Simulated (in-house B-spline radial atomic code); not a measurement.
Spin-orbit splittings of orbital energies (j = l + 1/2 less j = l - 1/2) and ratios of mean radii (lower j over upper j) along the 38-electron series, configuration [Kr] 4d2. Computed with a B-spline radial code for spherical atoms: Dirac-Hartree-Fock, average of the configuration, finite nuclei.

| ion | Z | splitting of 3d (eV) | radius ratio of 3d | splitting of 3p (eV) | radius ratio of 3p | splitting of 2p (eV) | radius ratio of 2p |
| --- | --- | --- | --- | --- | --- | --- | --- |
| Rn48+ | 86 | 135.61 | 0.96794 | 650.04 | 0.90484 | 2757.27 | 0.84512 |
| Fr49+ | 87 | ? | ? | ? | ? | ? | ? |
| Ra50+ | 88 | 151.29 | 0.96636 | 731.49 | 0.89962 | 3082.79 | 0.83661 |
| Ac51+ | 89 | ? | ? | ? | ? | ? | ? |
| Th52+ | 90 | 168.33 | 0.96474 | 821.62 | 0.89417 | 3441.48 | 0.82776 |
| Pa53+ | 91 | 177.37 | 0.96391 | 870.23 | 0.89134 | 3634.36 | 0.82319 |

(1) Fill in the row of Fr49+.

(2) Fill in the row of Ac51+.

(3) With what power of Z does the column «splitting of 3d (eV)» change over this range?

Results:

(1) splitting of 3d (eV): 143.29; radius ratio of 3d: 0.96715; splitting of 3p (eV): 689.73; radius ratio of 3p: 0.90226; splitting of 2p (eV): 2916.07; radius ratio of 2p: 0.84091.

(2) splitting of 3d (eV): 159.64; radius ratio of 3d: 0.96556; splitting of 3p (eV): 775.43; radius ratio of 3p: 0.89692; splitting of 2p (eV): 3257.83; radius ratio of 2p: 0.83223.

(3) A fit of the logarithm of its size against log Z from Z = 86 to 91 has slope 4.75. An unscreened hydrogenic electron would give 4 at low Z; screening makes the apparent power larger near the neutral end, and relativity raises it again at high Z.

Run times: 6 timed runs behind this needed 0.59 to 1.1 s of wall time each (median 0.74 s), on one thread (processor not recorded).
